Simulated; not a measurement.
The numbers below are computed, except where a source is named.
Sg III, configuration [Rn] 5f14 6d3 7s1.

Level of theory: Dirac Kohn-Sham, exchange-only LDA, spin-unpolarised, spherical densities, point nucleus; open shells fill j = l - 1/2 first (a radial shooting solver on a logarithmic mesh with Libxc functionals).

Energy parts (hartree):
total: -40795.9604
kinetic: 55792.2821
electron-nucleus: -110731.3790
Hartree: 14741.2746
exchange: -598.1382

Orbitals (lengths in bohr, moments of r in powers of bohr; <r^-3> diverges for s and p1/2; r(90%) holds 90 % of the orbital's charge):
1s1/2: occ. 2; eigenvalue (hartree) -6094.299; <r^4> 8.697e-08; <r> 0.01082; r(90%) 0.0205; small-component weight 1.81e-01
2s1/2: occ. 2; eigenvalue (hartree) -1206.415; <r^4> 0.00001087; <r> 0.04453; r(90%) 0.0715; small-component weight 4.39e-02
2p1/2: occ. 2; eigenvalue (hartree) -1167.303; <r^4> 5.915e-06; <r> 0.03521; r(90%) 0.0610; small-component weight 4.40e-02
2p3/2: occ. 4; eigenvalue (hartree) -873.7612; <r^4> 0.00001510; <r> 0.04758; <r^-3> 59850; r(90%) 0.0775; small-component weight 3.45e-02
3s1/2: occ. 2; eigenvalue (hartree) -318.1456; <r^4> 0.0003893; <r> 0.1173; r(90%) 0.174; small-component weight 1.53e-02
3p1/2: occ. 2; eigenvalue (hartree) -300.6295; <r^4> 0.0003215; <r> 0.1092; r(90%) 0.167; small-component weight 1.53e-02
3p3/2: occ. 4; eigenvalue (hartree) -230.5265; <r^4> 0.0006329; <r> 0.1313; <r^-3> 15830; r(90%) 0.197; small-component weight 1.24e-02
3d3/2: occ. 4; eigenvalue (hartree) -204.8990; <r^4> 0.0003856; <r> 0.1122; <r^-3> 2857; r(90%) 0.175; small-component weight 1.24e-02
3d5/2: occ. 6; eigenvalue (hartree) -192.1617; <r^4> 0.0004610; <r> 0.1184; <r^-3> 1994; r(90%) 0.183; small-component weight 1.17e-02
4s1/2: occ. 2; eigenvalue (hartree) -88.11619; <r^4> 0.007439; <r> 0.2523; r(90%) 0.362; small-component weight 5.86e-03
4p1/2: occ. 2; eigenvalue (hartree) -79.97083; <r^4> 0.007325; <r> 0.2488; r(90%) 0.361; small-component weight 5.75e-03
4p3/2: occ. 4; eigenvalue (hartree) -60.44135; <r^4> 0.01323; <r> 0.2900; <r^-3> 4507; r(90%) 0.418; small-component weight 4.65e-03
4d3/2: occ. 4; eigenvalue (hartree) -48.20515; <r^4> 0.01283; <r> 0.2822; <r^-3> 787.8; r(90%) 0.417; small-component weight 4.43e-03
4d5/2: occ. 6; eigenvalue (hartree) -44.89019; <r^4> 0.01487; <r> 0.2936; <r^-3> 531.3; r(90%) 0.432; small-component weight 4.20e-03
4f5/2: occ. 6; eigenvalue (hartree) -28.76478; <r^4> 0.01287; <r> 0.2739; <r^-3> 141.6; r(90%) 0.419; small-component weight 3.85e-03
4f7/2: occ. 8; eigenvalue (hartree) -27.81336; <r^4> 0.01380; <r> 0.2792; <r^-3> 129.6; r(90%) 0.426; small-component weight 3.75e-03
5s1/2: occ. 2; eigenvalue (hartree) -21.82311; <r^4> 0.1137; <r> 0.5051; r(90%) 0.712; small-component weight 2.14e-03
5p1/2: occ. 2; eigenvalue (hartree) -18.35622; <r^4> 0.1283; <r> 0.5174; r(90%) 0.735; small-component weight 2.02e-03
5p3/2: occ. 4; eigenvalue (hartree) -13.00037; <r^4> 0.2349; <r> 0.6019; <r^-3> 1226; r(90%) 0.854; small-component weight 1.59e-03
5d3/2: occ. 4; eigenvalue (hartree) -8.08803; <r^4> 0.3357; <r> 0.6470; <r^-3> 188.5; r(90%) 0.937; small-component weight 1.35e-03
5d5/2: occ. 6; eigenvalue (hartree) -7.31394; <r^4> 0.3969; <r> 0.6744; <r^-3> 124.2; r(90%) 0.977; small-component weight 1.26e-03
5f5/2: occ. 6; eigenvalue (hartree) -1.72786; <r^4> 1.389; <r> 0.8540; <r^-3> 21.16; r(90%) 1.32; small-component weight 8.00e-04
5f7/2: occ. 8; eigenvalue (hartree) -1.59185; <r^4> 1.581; <r> 0.8783; <r^-3> 18.83; r(90%) 1.36; small-component weight 7.63e-04
6s1/2: occ. 2; eigenvalue (hartree) -3.91681; <r^4> 2.425; <r> 1.081; r(90%) 1.53; small-component weight 5.59e-04
6p1/2: occ. 2; eigenvalue (hartree) -2.80348; <r^4> 3.601; <r> 1.181; r(90%) 1.69; small-component weight 4.65e-04
6p3/2: occ. 4; eigenvalue (hartree) -1.87337; <r^4> 8.091; <r> 1.440; <r^-3> 196.5; r(90%) 2.08; small-component weight 3.12e-04
6d3/2: occ. 3; eigenvalue (hartree) -0.72452; <r^4> 37.58; <r> 2.025; <r^-3> 15.67; r(90%) 3.06; small-component weight 1.50e-04
6d5/2: occ. 0; eigenvalue (hartree) -0.66291; <r^4> 48.17; <r> 2.155; <r^-3> 9.627; r(90%) 3.26; small-component weight 1.31e-04
6f5/2: occ. 0; eigenvalue (hartree) -0.15583; <r^4> 3497; <r> 6.320; <r^-3> 0.09920; r(90%) 9.62; small-component weight 1.06e-05
6f7/2: occ. 0; eigenvalue (hartree) -0.15522; <r^4> 3582; <r> 6.367; <r^-3> 0.09681; r(90%) 9.68; small-component weight 1.06e-05
7s1/2: occ. 1; eigenvalue (hartree) -0.76206; <r^4> 94.47; <r> 2.689; r(90%) 3.85; small-component weight 8.87e-05
7p1/2: occ. 0; eigenvalue (hartree) -0.53846; <r^4> 189.8; <r> 3.183; r(90%) 4.59; small-component weight 6.25e-05
7p3/2: occ. 0; eigenvalue (hartree) -0.43054; <r^4> 374.4; <r> 3.790; <r^-3> 24.40; r(90%) 5.43; small-component weight 4.63e-05

The highest occupied level is 6d3/2 at -19.715 eV. For comparison, the ionisation energy in NIST's Atomic Spectra Database is 25.8 eV (semi-empirical). In exact Kohn-Sham theory the highest level is minus the ionisation energy, but local and semilocal functionals leave it too shallow, through self-interaction and a potential that decays too fast; potentials with the right tail come closer. The density falls to 0.001 e/bohr^3 at r = 4.08 bohr. Summed over all electrons, <r^2> = 60.84 bohr^2, which gives a Langevin (diamagnetic) susceptibility term of -48.2 x 10^-6 cm^3/mol.

Beside tabulated values, note that spin-unpolarised runs miss the spin-polarisation part of the exchange energy of open shells.

Time and hardware: the calculation behind this needed 0.28 s of wall time on one thread (processor not recorded).
